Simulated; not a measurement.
Q: All-electron atom: Es88+ in [Ne] 3s1. All-electron calculation, scalar-relativistic Kohn-Sham, r2SCAN, spin-polarised, spherical densities, finite nucleus; open shells are filled with parallel spins first (spin-orbit coupling, left out, can overturn this in heavy ions); meta-GGA in the generalised Kohn-Sham scheme; Fermi nuclear charge, rms radius 5.85 fm (estimated from 0.836 A^(1/3) + 0.57 fm). Program: a radial shooting solver on a logarithmic mesh with Libxc functionals. Some entries of the table are withheld. Estimate them.

orbital,occ.,eigenvalue (Ry),<1/r> (bohr^-1),r(max) (bohr)
1s up,1,-10922.57,140.9,0.007059
1s down,1,-10922.00,140.9,0.007060
2s up,1,-2631.156,33.71,0.04269
2s down,1,-2630.636,33.70,0.04270
2p up,3,-2253.348,26.92,0.03720
2p down,3,-2252.788,26.92,0.03720
3s up,1,-1076.032,13.31,(1)
3s down,0,-1069.342,13.33,(2)
3p up,0,-967.0019,(3),(4)
3p down,0,-960.8667,(5),(6)
4s up,0,-570.4117,7.058,0.2313

A: 
(1) 3s up r(max) (bohr): 0.1167
(2) 3s down r(max) (bohr): 0.1166
(3) 3p up <1/r> (bohr^-1): 11.41
(4) 3p up r(max) (bohr): 0.1192
(5) 3p down <1/r> (bohr^-1): 11.41
(6) 3p down r(max) (bohr): 0.1192

Time and hardware: the run behind this took 0.12 s of wall time on one thread (processor not recorded).
